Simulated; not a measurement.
Task: Og, 118 electrons, occupied as [Rn] 5f14 6d10 7s2 7p6 (a chosen configuration; the ground configuration is not known). Method: scalar-relativistic Kohn-Sham, OLYP, spin-polarised, spherical densities, point nucleus; computed with a radial shooting solver on a logarithmic mesh with Libxc functionals. Some entries of the table are withheld. Estimate them.

orbital  occ.  eigenvalue (hartree)  <1/r> (bohr^-1)  r(max) (bohr)
1s          2             -8306.586            229.9       0.004349
2s          2             -1743.082              (1)        0.03019
2p          6             -1232.327            33.77        0.02961
3s          2             -473.2072            18.52        0.08897
3p          6             -338.4379              (2)         0.1006
3d         10             -269.9030            11.78        0.08394
4s          2             -139.4364            7.972         0.1982
4p          6             -96.13009            6.067         0.2291
4d         10             -70.12883            5.390         0.2324
4f         14             -47.09564            5.009         0.1948
5s          2             -38.67836            3.776         0.3927
5p          6             -24.09967            2.940         0.4618
5d         10             -14.41459            2.521         0.5061
6s          2              -8.35011            1.771            (3)
5f         14              -5.71100            2.115         0.5451
6p          6              -4.12060            1.333         0.9345
6d         10              -1.32779            1.002          1.146
7s          2              -1.05247           0.7398          1.595
7p          6              -0.25366           0.4711          2.258

Result: 
(1) 2s <1/r> (bohr^-1): 53.72
(2) 3p <1/r> (bohr^-1): 13.26
(3) 6s r(max) (bohr): 0.7597

The run behind this took 0.56 s of wall time on one thread of Arm Neoverse N1. The host was shared, so the time is rough.
